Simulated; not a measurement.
## Molecular dynamics of B₂FH₅O₂Si

input.yaml

```yaml
crystal:
  periodic: [false, false, false]
  atoms:
    - { symbol: O, position_ang: [-1.370815, -0.932646, 0.96747] }
    - { symbol: B, position_ang: [-0.033229, -1.257561, 1.052286] }
    - { symbol: B, position_ang: [1.015084, -0.344553, -1.4e-05] }
    - { symbol: F, position_ang: [2.32536, -0.777169, -0.171622] }
    - { symbol: Si, position_ang: [0.456395, 1.405257, -0.974265] }
    - { symbol: O, position_ang: [-1.255792, 1.388259, -0.855543] }
    - { symbol: H, position_ang: [-2.01167, -1.394904, 1.550648] }
    - { symbol: H, position_ang: [0.297031, -2.080102, 1.815876] }
    - { symbol: H, position_ang: [1.06246, 2.555723, -0.198336] }
    - { symbol: H, position_ang: [0.802857, 1.583136, -2.436293] }
    - { symbol: H, position_ang: [-1.652209, 0.701835, -0.262492] }
basis:
  gaussian: { orbitals: "6-31G" }
hamiltonian:
  xc: b3lyp
  dispersion: d4
md:
  timestep: 0.5
  n_steps: 250
  ensemble: nvt_nose_hoover
  temperature: 1000.0
  initial_velocities: maxwell_boltzmann
  seed: 731521
scf:
  lower_state_search: "off"
```

Run as:

```bash
$ dft run input.yaml --threads 1 --pin off --max-ram 2048MiB --backend cpu --events-out ev --progress --plain --runs-dir out
```

It goes on from the last frame of an earlier run, with new velocities.

Output, in part (step lines, the closing report, with atoms numbered from 0):

```
md step     0: t =     0.00 fs  T =  1000.0 K  F+E_penalty+E_count = -16122.20974623 eV  E_kin = 1.163340 eV  conserved = -16121.04640624 eV  (16 SCF iters)
[... lines left out ...]
Total energy: -16121.55783179 eV, -592.4563227340 hartree
Atom 0 at    -1.321873    -0.802870     1.056977 Å, force     2.068700    -0.774866    -0.043869 eV/Å
Atom 1 at     0.025089    -1.434298     1.103489 Å, force    -2.798410     1.630692    -0.976478 eV/Å
Atom 2 at     1.038709    -0.404342     0.022676 Å, force     0.562532    -0.835945     0.516446 eV/Å
Atom 3 at     2.371259    -0.758503    -0.222161 Å, force    -0.787290     0.169585     0.172533 eV/Å
Atom 4 at     0.439926     1.364263    -0.892926 Å, force    -0.841350     0.982933     0.877548 eV/Å
Atom 5 at    -1.355747     1.456006    -1.091153 Å, force     2.421185     0.686230    -1.304105 eV/Å
Atom 6 at    -2.094715    -1.262513     1.446184 Å, force     0.332670    -0.035257     0.114875 eV/Å
Atom 7 at     0.008541    -2.490847     1.692498 Å, force     0.668748     0.331236    -0.190678 eV/Å
Atom 8 at     0.990442     2.547604     0.193419 Å, force    -0.522903    -1.178239    -1.234574 eV/Å
Atom 9 at     0.930502     1.650793    -2.305008 Å, force     0.061731    -0.106593     0.454404 eV/Å
Atom 10 at    -1.811609     1.112479    -0.344932 Å, force    -1.165613    -0.869776     1.613898 eV/Å
Dipole moment:    -0.202633    -0.568826     0.589800 e Å
```

The steps, from the saved trajectory:

```csv
time (fs),T (K),potential energy less start (eV),conserved less start (meV/atom)
0.0,1000,0.000,0.00
4.0,640,0.422,0.26
8.0,537,0.543,0.31
12.0,601,0.470,0.26
16.0,594,0.481,0.27
20.0,335,0.788,0.47
24.0,440,0.667,0.25
28.0,387,0.733,0.25
32.0,493,0.613,0.15
36.0,547,0.560,0.21
40.0,339,0.812,0.47
44.0,579,0.540,0.29
48.0,554,0.583,0.46
52.0,667,0.467,0.32
56.0,511,0.663,0.37
60.0,792,0.350,0.17
64.0,651,0.538,0.32
68.0,703,0.496,0.28
72.0,536,0.712,0.52
76.0,848,0.369,0.32
80.0,500,0.802,0.55
84.0,695,0.591,0.24
88.0,564,0.766,0.29
92.0,530,0.823,0.27
96.0,335,1.069,0.44
100.0,707,0.649,0.16
104.0,530,0.885,0.50
108.0,514,0.924,0.64
112.0,950,0.444,0.33
116.0,932,0.497,0.29
120.0,579,0.937,0.52
124.0,725,0.784,0.37
```

All steps were run. The conserved energy stayed within 0.68 meV per atom of its start (net change 0.4 meV per atom), so the integration is sound. The mean temperature of the second half is 36 % below the set value. A run of 0.12 ps of so small a system gives no equilibrium averages. Limits of this set-up: no polarisation functions.

The same pairs are bonded in the first frame and the last. Pairs count as bonded within 1.25 times the sum of covalent radii (0.12 Å more for H–H).

Last frame:

```xyz
11
Properties=species:S:1:pos:R:3
O -1.322 -0.803 1.057
B 0.025 -1.434 1.103
B 1.039 -0.404 0.023
F 2.371 -0.758 -0.222
Si 0.440 1.364 -0.893
O -1.356 1.456 -1.091
H -2.095 -1.262 1.446
H 0.009 -2.491 1.692
H 0.990 2.548 0.193
H 0.930 1.651 -2.305
H -1.812 1.113 -0.345
```

Time of the run: 9.6 min on 1 thread of Arm Neoverse V2, on a shared host, peak memory 0.13 GiB.
